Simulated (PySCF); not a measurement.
Electronic absorption of C2H10BN

Compound: C2H10BN.
Structure used (PBE0-D3(BJ)/def2-SVP), in Å, numbered top down from 1:
```
atom  x, y, z in Å
C1    -1.6342    0.1996   -0.1286
C2    -0.6951   -0.6570    0.7175
B3     0.7271    0.0192    1.0716
N4     1.5170    0.2890   -0.3438
H5    -1.8083    1.1810    0.3430
H6    -2.6202   -0.2660   -0.2930
H7    -1.2293    0.4023   -1.1391
H8    -0.5600   -1.6445    0.2316
H9    -1.1887   -0.8881    1.6775
H10    1.4870   -0.7064    1.7088
H11    0.6291    1.1391    1.5733
H12    1.6892   -0.5858   -0.8417
H13    0.9665    0.8911   -0.9583
H14    2.4159    0.7418   -0.1813
```

Method used: TDDFT PBE0/def2-SVPD, vertical, gas phase, core orbitals frozen in the response (PySCF 2.14.0, density-fitted response routines).

Task: What does the calculation give for the low-lying excited states?

Result: 

| state | E (eV) | λ (nm) | ν̃ (cm⁻¹) | f | main configurations (H = HOMO, L = LUMO) |
| --- | --- | --- | --- | --- | --- |
| S1 | 6.07 | 204.4 | 48920 | 0.0041 | H→L (56%), H-1→L (43%) |
| S2 | 6.10 | 203.2 | 49210 | 0.0056 | H-1→L (56%), H→L (43%) |
| S3 | 7.40 | 167.6 | 59680 | 0.014 | H-2→L (91%) |
| S4 | 7.58 | 163.6 | 61120 | 0.0079 | H→L+1 (91%) |
| S5 | 7.64 | 162.3 | 61630 | 0.010 | H-1→L+1 (86%) |
| S6 | 7.69 | 161.3 | 62010 | 0.031 | H→L+2 (95%) |
| S7 | 7.74 | 160.3 | 62390 | 0.013 | H-1→L+2 (97%) |
| S8 | 7.87 | 157.6 | 63470 | 0.045 | H→L+3 (62%), H-1→L+3 (35%) |
| S9 | 7.87 | 157.5 | 63510 | 0.061 | H-1→L+3 (59%), H→L+3 (32%) |
| S10 | 8.15 | 152.1 | 65730 | 0.014 | H-3→L (94%) |

Triplets (Tamm–Dancoff): T1 5.96 eV, H→L (52%), H-1→L (46%); T2 6.01 eV, H-1→L (52%), H→L (46%); T3 7.23 eV, H-2→L (90%); T4 7.43 eV, H→L+2 (45%), H→L+1 (44%).

The lowest singlet lies at 6.07 eV (204 nm, ultraviolet) and is very weak; its leading configuration is HOMO→LUMO (56%). The strongest level in the table is S9 at 7.87 eV (157 nm, f = 0.061). S8/S9 lie within about 0.01 eV of each other. Löwdin shares by element: HOMO boron 30%, carbon 29% or more, hydrogen 22% or more (atoms not listed hold the other 20%); LUMO hydrogen 32% or more, boron 19%, nitrogen 16% (atoms not listed hold the other 33%). Of the 10 states listed, 7 reach f = 0.01 and none stays under 0.0005. The oscillator strengths of these states sum to 0.207; summed over the whole spectrum of an exact calculation they would give the number of electrons, 34 (Thomas–Reiche–Kuhn). The listed states span 2.08 eV, and the widest gap between neighbours is 1.30 eV (S2 to S3). All these states lie below the vertical ionisation energy of 9.50 eV (ΔSCF). The window holds the lowest 10 singlets.

On Arm Neoverse V1, one thread (shared host), this took 62 s wall.

One conformer stands for the species.
